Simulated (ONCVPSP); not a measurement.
Pseudopotential generation for Dy (Z = 66): ONCV, LDA (Perdew-Wang 92), scalar-relativistic.

Input for ONCVPSP 4.0.1:

```
# ATOM AND REFERENCE CONFIGURATION
# atsym  z   nc   nv     iexc    psfile
  Dy 66.00   10    5  -001012      upf
#
#   n    l    f
    1    0    2.00
    2    0    2.00
    2    1    6.00
    3    0    2.00
    3    1    6.00
    3    2   10.00
    4    0    2.00
    4    1    6.00
    4    2   10.00
    4    3    9.00
    5    0    2.00
    5    1    6.00
    5    2    1.00
    6    0    1.00
    6    1    1.00
#
# PSEUDOPOTENTIAL AND OPTIMIZATION
# lmax
    3
#
#   l,   rc,      ep,       ncon, nbas, qcut
    0    2.40    0.00    3    6    4.10
    1    2.65    0.00    3    6    5.90
    2    3.15    0.00    4    9    4.10
    3    3.50    0.13    4    7    3.30
#
# LOCAL POTENTIAL
# lloc, lpopt,  rc(5),   dvloc0
    4    5    1.55    4.00
#
# VANDERBILT-KLEINMAN-BYLANDER PROJECTORs
# l, nproj, debl
    0    3    3.20
    1    2    2.70
    2    2    3.40
    3    3    2.60
#
# MODEL CORE CHARGE
# icmod, fcfact, rcfact
    1    0.60    0.00
#
# LOG DERIVATIVE ANALYSIS
# epsh1, epsh2, depsh
   -3.00    5.00    0.02
#
# OUTPUT GRID
# rlmax, drl
    6.00    0.01
#
# TEST CONFIGURATIONS
# ncnf
    4
# nvcnf
#   n    l    f
    5
    5    0    2.00
    5    1    6.00
    5    2    1.00
    6    0    2.00
    6    1    0.00
#
    5
    5    0    2.00
    5    1    6.00
    5    2    1.00
    6    0    1.00
    6    1    0.00
#
    5
    5    0    2.00
    5    1    6.00
    5    2    1.00
    6    0    0.00
    6    1    0.00
#
    5
    5    0    2.00
    5    1    6.00
    5    2    0.00
    6    0    2.00
    6    1    0.00
#
```

Command:

```bash
oncvpsp.x < Dy.dat > Dy.out
```

Output (shortened: citation, most of the input echo, consistency checks and plot data are left out):

```
ONCVPSP  (Optimized Norm-Conservinng Vanderbilt PSeudopotential)
scalar-relativistic version 4.0.1

#   n    l    f        energy (Ha)
    1    0    2.00    -1.9705451E+03
    2    0    2.00    -3.2844104E+02
    2    1    6.00    -2.9156975E+02
    3    0    2.00    -7.3354807E+01
    3    1    6.00    -6.2037191E+01
    3    2   10.00    -4.7453907E+01
    4    0    2.00    -1.4744199E+01
    4    1    6.00    -1.1011445E+01
    4    2   10.00    -5.9269532E+00
    4    3    9.00    -3.9503885E-01
    5    0    2.00    -1.9966627E+00
    5    1    6.00    -1.1015422E+00
    5    2    1.00    -1.3057535E-01
    6    0    1.00    -1.9152246E-01
    6    1    1.00    -7.3700560E-02

Reference configufation results
  iterations    33
  all-electron total energy (Ha)   -1.21490788D+04

Begin loop to  construct optimized pseudo wave functions
and semi-local pseudopoentials for all angular momenta

   Wellstate for l =  0  n =  8
     eigenvalue =   3.0085
     asymptotic potential =   3.5085
     half-point radius =  3.8706

Calculating optimized projector #   1

 for l=   0

    Fraction of norm inside rc  0.984338
    Optimizing pswf for qcut=   4.10 a_B^-1,  ecut=   8.42 Ha
    Residual kinetic energy error=  6.19D-06 Ha

    Energy error per electron        Cutoff
         Ha          eV             Ha
         0.01000     0.27211        3.36
         0.00100     0.02721        4.49
         0.00010     0.00272        5.35
         0.00001     0.00027        7.11

Calculating optimized projector #   2

 for l=   0

    Fraction of norm inside rc  0.125200
    Optimizing pswf for qcut=   4.10 a_B^-1,  ecut=   8.42 Ha
    Residual kinetic energy error=  5.66D-05 Ha

    Energy error per electron        Cutoff
         Ha          eV             Ha
         0.01000     0.27211        2.61
         0.00100     0.02721        3.87
         0.00010     0.00272        7.57
         0.00001     0.00027       21.08

Calculating optimized projector #   3

 for l=   0

    Fraction of norm inside rc  0.145491
    Optimizing pswf for qcut=   4.10 a_B^-1,  ecut=   8.42 Ha
    Residual kinetic energy error=  7.87D-03 Ha

    Energy error per electron        Cutoff
         Ha          eV             Ha
         0.01000     0.27211        8.20
         0.00100     0.02721       13.66
         0.00010     0.00272       29.58
         0.00001     0.00027       35.66

Calculating optimized projector #   1

 for l=   1

    Fraction of norm inside rc  0.965902
    Optimizing pswf for qcut=   5.89 a_B^-1,  ecut=  17.36 Ha
    Residual kinetic energy error=  4.29D-09 Ha

    Energy error per electron        Cutoff
         Ha          eV             Ha
         0.01000     0.27211        6.18
         0.00100     0.02721        8.24
         0.00010     0.00272       10.01
         0.00001     0.00027       11.41

Calculating optimized projector #   2

 for l=   1

    Fraction of norm inside rc  0.051518
    Optimizing pswf for qcut=   5.89 a_B^-1,  ecut=  17.36 Ha
    Residual kinetic energy error=  3.02D-09 Ha

    Energy error per electron        Cutoff
         Ha          eV             Ha
         0.01000     0.27211        3.97
         0.00100     0.02721        6.13
         0.00010     0.00272        7.98
         0.00001     0.00027        9.34

   Wellstate for l =  2  n =  9
     eigenvalue =   3.2694
     asymptotic potential =   3.7694
     half-point radius =  5.4995

Calculating optimized projector #   1

 for l=   2

    Fraction of norm inside rc  0.713533
    Optimizing pswf for qcut=   4.10 a_B^-1,  ecut=   8.42 Ha
    Residual kinetic energy error=  2.30D-05 Ha

    Energy error per electron        Cutoff
         Ha          eV             Ha
         0.01000     0.27211        5.01
         0.00100     0.02721        6.46
         0.00010     0.00272        7.63
         0.00001     0.00027       12.50

Calculating optimized projector #   2

 for l=   2

    Fraction of norm inside rc  0.163542
    Optimizing pswf for qcut=   4.10 a_B^-1,  ecut=   8.42 Ha
    Residual kinetic energy error=  3.47D-03 Ha

    Energy error per electron        Cutoff
         Ha          eV             Ha
         0.01000     0.27211        7.53
         0.00100     0.02721       14.80
         0.00010     0.00272       37.31
         0.00001     0.00027       44.45

   Wellstate for l =  3  n =  5
     eigenvalue =   0.1300
     asymptotic potential =   0.6300
     half-point radius = 13.0368

   Wellstate for l =  3  n =  8
     eigenvalue =   2.7300
     asymptotic potential =   3.2300
     half-point radius =  5.6412

   Wellstate for l =  3  n = 10
     eigenvalue =   5.3300
     asymptotic potential =   5.8300
     half-point radius =  5.5965

Calculating optimized projector #   1

 for l=   3

    Fraction of norm inside rc  0.031634
    Optimizing pswf for qcut=   3.30 a_B^-1,  ecut=   5.46 Ha
    Residual kinetic energy error=  1.09D-05 Ha

    Energy error per electron        Cutoff
         Ha          eV             Ha
         0.01000     0.27211        0.69
         0.00100     0.02721        1.94
         0.00010     0.00272        3.84
         0.00001     0.00027        5.72

Calculating optimized projector #   2

 for l=   3

    Fraction of norm inside rc  0.285820
    Optimizing pswf for qcut=   3.30 a_B^-1,  ecut=   5.46 Ha
    Residual kinetic energy error=  5.59D-02 Ha

    Energy error per electron        Cutoff
         Ha          eV             Ha
         0.01000     0.27211        9.66
         0.00100     0.02721       19.39
         0.00010     0.00272       22.87
         0.00001     0.00027       29.92

Calculating optimized projector #   3

 for l=   3

    Fraction of norm inside rc  0.206743
    Optimizing pswf for qcut=   3.30 a_B^-1,  ecut=   5.46 Ha
    Residual kinetic energy error=  1.65D+00 Ha

    Energy error per electron        Cutoff
         Ha          eV             Ha
         0.01000     0.27211        9.86
         0.00100     0.02721       21.58
         0.00010     0.00272       25.79
         0.00001     0.00027       29.09

Construct Vanderbilt / Kleinmman-Bylander projectors

B matrix Hermiticity error, ll=   0
   1   2    1.6817E-04
   1   3    5.9500E-04
   2   3   -1.5733E-04

  Orthonormal projector coefficients  5.7336E+00  1.4709E+00  6.9699E-01

B matrix Hermiticity error, ll=   1
   1   2    5.4714E-05

  Orthonormal projector coefficients -1.3060E+00  9.6256E-01

B matrix Hermiticity error, ll=   2
   1   2   -1.2525E-04

  Orthonormal projector coefficients  1.4439E+00 -6.7010E-01

B matrix Hermiticity error, ll=   3
   1   2    1.1282E-05
   1   3    4.8188E-05
   2   3   -1.1345E-04

  Orthonormal projector coefficients  4.6292E+00 -1.4695E+00  2.5060E-01

Model core correction analysis
  based on d2Exc/dn_idn_j

d2excae - all-electron derivatives

   -2.377168D-02   -2.118654D-02   -8.672295D-03   -1.975894D-03
   -8.847650D-04
   -2.118652D-02   -2.149364D-02   -1.197888D-02   -3.349808D-03
   -1.101821D-03
   -8.672228D-03   -1.197862D-02   -1.394467D-02   -8.044542D-03
   -2.287302D-03
   -1.975830D-03   -3.349516D-03   -8.044233D-03   -7.368131D-03
   -2.326475D-03
   -8.847816D-04   -1.101830D-03   -2.287719D-03   -2.327212D-03
   -8.085763D-04

d2excps - pseudofunction derivatives with no core correction

   -4.813300D-02   -3.198438D-02   -9.642318D-03   -4.136223D-03
   -1.552149D-03
   -3.198596D-02   -3.043526D-02   -1.434919D-02   -4.222157D-03
   -1.557513D-03
   -9.642313D-03   -1.434892D-02   -1.659693D-02   -8.787359D-03
   -2.477607D-03
   -4.136945D-03   -4.221858D-03   -8.787157D-03   -7.942733D-03
   -2.481671D-03
   -1.552336D-03   -1.557564D-03   -2.478138D-03   -2.482541D-03
   -8.677511D-04

rms 2nd derivative error    6.133595E-03

Polynomial model core charge

d2excps - pseudofunction derivatives with core correction

   -2.176535D-02   -1.897677D-02   -7.502757D-03   -1.988548D-03
   -8.305635D-04
   -1.897662D-02   -2.113677D-02   -1.195848D-02   -3.225325D-03
   -1.091497D-03
   -7.502574D-03   -1.195812D-02   -1.501311D-02   -8.191688D-03
   -2.294027D-03
   -1.988473D-03   -3.225030D-03   -8.191453D-03   -7.358663D-03
   -2.318586D-03
   -8.305708D-04   -1.091503D-03   -2.294458D-03   -2.319321D-03
   -8.077491D-04

rms 2nd derivative error    8.456661E-04

Pseudoatom total energy  -39.269083

Diagnostic tests using Vanderbilt-Kleinman-Bylander pseudopotentials
  1 or more projectors used as specified by nproj input data

   l    rcore       rmatch      e in        delta e   norm test  slope test

   0   2.4096237   2.4827851  -1.9966627   0.0000051   1.0001476   1.0001354
   0   2.4096237   2.4827851  -0.1915225   0.0000068   1.0000518   0.9999702
   0   2.4096237   2.4827851   3.0084775   0.0000201   1.0001653   1.0001653

   1   2.6516544   2.7321644  -1.1015422  -0.0000008   1.0001480   1.0001445
   1   2.6516544   2.7321644  -0.0737006   0.0000009   1.0000152   1.0000093

   2   3.1539759   3.2497374  -0.1305753  -0.0000003   0.9999948   0.9999961
   2   3.1539759   3.2497374   3.2694247   0.0000360   0.9999875   0.9999875

   3   3.5125460   3.6191945   0.1300000   0.0000016   1.0000354   1.0000354
   3   3.5125460   3.6191945   2.7300000   0.0000053   0.9999996   0.9999996
   3   3.5125460   3.6191945   5.3300000   0.0000308   1.0003289   1.0003289

 Testing for bound ghosts
   n   l    E NL Schr. Eq   E Basis Diag.   E Cutoff

   1   0       -1.996658       -1.996613     32.98
   2   0       -0.191516       -0.180730     32.98

   2   1       -1.101543       -1.101272     22.32
   3   1       -0.073700       -0.047624     22.32

   3   2       -0.130576       -0.130177     44.56

 Testing for highly-localized positive-energy ghosts
       l    <radius>/rc     E Basis Diag.   E Cutoff

       0        0.938399        9.368163     32.98  WARNING - GHOST(+)

       3        0.490528       11.717372     31.18  WARNING - GHOST(+)

Test configuration 0

   n   l     f        eae           eps        diff
   1   0  2.0000-1970.54505874
   2   0  2.0000 -328.44103536
   2   1  6.0000 -291.56974843
   3   0  2.0000  -73.35480736
   3   1  6.0000  -62.03719053
   3   2 10.0000  -47.45390680
   4   0  2.0000  -14.74419912
   4   1  6.0000  -11.01144508
   4   2 10.0000   -5.92695316
   4   3  9.0000   -0.39503885
   5   0  2.0000   -1.99666272   -1.99665762    5.10D-06
   5   1  6.0000   -1.10154225   -1.10154302   -7.70D-07
   5   2  1.0000   -0.13057535   -0.13057568   -3.35D-07
   6   0  1.0000   -0.19152246   -0.19151567    6.79D-06
   6   1  1.0000   -0.07370056   -0.07369971    8.50D-07

    Total energies and differences
      AE_ref= -1.21490788D+04  AE_tst= -1.21490788D+04  dif=  0.00D+00
      PS_ref= -3.92690835D+01  PS_tst= -3.92690835D+01  dif=  7.82D-14
      PSP excitation error= -7.82D-14

Test configuration 1

   n   l     f        eae           eps        diff
   1   0  2.0000-1970.49459674
   2   0  2.0000 -328.39105420
   2   1  6.0000 -291.51977177
   3   0  2.0000  -73.30496310
   3   1  6.0000  -61.98734839
   3   2 10.0000  -47.40406238
   4   0  2.0000  -14.69419028
   4   1  6.0000  -10.96140938
   4   2 10.0000   -5.87689526
   4   3  9.0000   -0.34503516
   5   0  2.0000   -1.94635370   -1.94382052    2.53D-03
   5   1  6.0000   -1.05181331   -1.05071707    1.10D-03
   5   2  1.0000   -0.09098360   -0.09090714    7.65D-05
   6   0  2.0000   -0.16201328   -0.16185986    1.53D-04

    Total energies and differences
      AE_ref= -1.21490788D+04  AE_tst= -1.21491930D+04  dif= -1.14D-01
      PS_ref= -3.92690835D+01  PS_tst= -3.93832119D+01  dif= -1.14D-01
      PSP excitation error= -6.86D-05

Test configuration 2

   n   l     f        eae           eps        diff
   1   0  2.0000-1970.73675236
   2   0  2.0000 -328.63202194
   2   1  6.0000 -291.76081573
   3   0  2.0000  -73.54553295
   3   1  6.0000  -62.22792683
   3   2 10.0000  -47.64463193
   4   0  2.0000  -14.93490187
   4   1  6.0000  -11.20215796
   4   2 10.0000   -6.11765873
   4   3  9.0000   -0.58566107
   5   0  2.0000   -2.18719793   -2.18832524   -1.13D-03
   5   1  6.0000   -1.29205001   -1.29281439   -7.64D-04
   5   2  1.0000   -0.31328729   -0.31355463   -2.67D-04
   6   0  1.0000   -0.36037426   -0.36048270   -1.08D-04

    Total energies and differences
      AE_ref= -1.21490788D+04  AE_tst= -1.21489340D+04  dif=  1.45D-01
      PS_ref= -3.92690835D+01  PS_tst= -3.91242236D+01  dif=  1.45D-01
      PSP excitation error= -6.36D-05

Test configuration 3

   n   l     f        eae           eps        diff
   1   0  2.0000-1971.01985332
   2   0  2.0000 -328.91330451
   2   1  6.0000 -292.04222634
   3   0  2.0000  -73.82585054
   3   1  6.0000  -62.50826235
   3   2 10.0000  -47.92500577
   4   0  2.0000  -15.21548332
   4   1  6.0000  -11.48282706
   4   2 10.0000   -6.39839845
   4   3  9.0000   -0.86605444
   5   0  2.0000   -2.46782935   -2.47588757   -8.06D-03
   5   1  6.0000   -1.57077949   -1.57552689   -4.75D-03
   5   2  1.0000   -0.56661555   -0.56820119   -1.59D-03

    Total energies and differences
      AE_ref= -1.21490788D+04  AE_tst= -1.21484671D+04  dif=  6.12D-01
      PS_ref= -3.92690835D+01  PS_tst= -3.86565497D+01  dif=  6.13D-01
      PSP excitation error= -8.26D-04

Test configuration 4

   n   l     f        eae           eps        diff
   1   0  2.0000-1970.81802278
   2   0  2.0000 -328.71672686
   2   1  6.0000 -291.84542464
   3   0  2.0000  -73.62807564
   3   1  6.0000  -62.31049415
   3   2 10.0000  -47.72769980
   4   0  2.0000  -15.01793016
   4   1  6.0000  -11.28545294
   4   2 10.0000   -6.20148379
   4   3  9.0000   -0.66922803
   5   0  2.0000   -2.27121427   -2.26822740    2.99D-03
   5   1  6.0000   -1.37055495   -1.37063174   -7.68D-05
   6   0  2.0000   -0.39190256   -0.39194964   -4.71D-05

    Total energies and differences
      AE_ref= -1.21490788D+04  AE_tst= -1.21489705D+04  dif=  1.08D-01
      PS_ref= -3.92690835D+01  PS_tst= -3.91608078D+01  dif=  1.08D-01
      PSP excitation error= -4.98D-05
```

The run took about 7.4 s on one core of a shared server CPU.
